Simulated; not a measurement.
# Worked example: the barrier

An elementary step of CH$_{10}$FNSi, closed shell (CH₆Si ([CH3][SiH3]) + NH₃ + HF → CH₅FSi ([CH3][SiH2][F]) + NH₃ + H₂; bonds formed: Si1–F7, H2–H8, H6–N9; bonds broken: Si1–H2, H6–F7, H8–N9). “Start” is the structure reached by relaxing down from the saddle towards the reactants; PBE0-D4/def2-TZVP structures. The saddle:

```csv
atom,x (Å),y (Å),z (Å)
Si1,-1.0414,0.2814,-0.6506
H2,-0.4645,-1.1721,-0.0846
H3,-1.5625,-0.6503,-1.7414
H4,-2.3138,1.0637,-0.5066
C5,0.3519,1.1429,-1.5713
H6,0.4710,-0.1511,2.0034
F7,-0.6229,0.8150,0.9703
H8,0.1903,-1.2596,0.8111
N9,0.7939,-1.1129,1.8324
H10,1.1313,0.4286,-1.8526
H11,-0.0378,1.5714,-2.4984
H12,0.8071,1.9428,-0.9844
H13,1.7986,-1.1534,1.7070
H14,0.4989,-1.7469,2.5660
```

Basis: def2-TZVPP and def2-QZVPP; cores frozen in the correlated methods.

Energies in eV:

| quantity | saddle | start |
| --- | --- | --- |
| Hartree–Fock, triple zeta (X = 3) | -13239.87568 | -13241.68667 |
| Hartree–Fock, quadruple zeta (X = 4) | -13240.39286 | -13242.19448 |
| MP2 correlation, X = 3 | -23.17718 | -22.68666 |
| MP2 correlation, X = 4 | -24.93441 | -24.42624 |
| CCSD(T) correlation, X = 3 | -25.28502 | -24.82855 |

Task: Work out the barrier at the basis limit: extrapolate Hartree–Fock as E(X) = E∞ + A exp(−7.88 √X) and the MP2 correlation as E(X) = E∞ + B X^−2.97 (the exponents that Neese and Valeev fitted for def2-TZVPP and QZVPP), then add CCSD(T) − MP2 in triple zeta.

Result: Each step is linear, so take the differences first (saddle − start): Hartree–Fock 1.81099 (X = 3) and 1.80162 (X = 4); MP2 correlation -0.49052 and -0.50817; CCSD(T) correlation -0.45647.
Two points give E∞ = E(4) + w [E(4) − E(3)], with w = 1/(exp(7.88 (2 − √3)) − 1) = 0.1377 for Hartree–Fock and w = 1/((4/3)^2.97 − 1) = 0.7407 for the correlation.
Hartree–Fock: 1.80162 + 0.1377 × (-0.00937) = 1.8003 eV.
MP2 correlation: -0.50817 + 0.7407 × (-0.01765) = -0.5212 eV.
CCSD(T) − MP2: -0.45647 − (-0.49052) = 0.0341 eV.
Sum: 1.8003 + (-0.5212) + 0.0341 = 1.3132 eV, or 30.28 kcal/mol. Plain CCSD(T) in triple zeta gives 1.3545 eV, so the larger basis shifts the result by -0.0413 eV.

No T1 diagnostic of these runs exceeds 0.011.

Labels in which every atom is bracketed show which atoms are joined, not bond orders.

For scale, one of the runs: CCSD(T)/def2-TZVPP, 275 basis functions, launched by `dft run in.yaml --threads 8 --pin off --events-out ev --progress --plain --max-ram 19148MiB`. Time: 110 s of wall clock on 8 CPU threads of an Arm Neoverse V2; the host was shared. Peak host memory: 7.7 GiB.
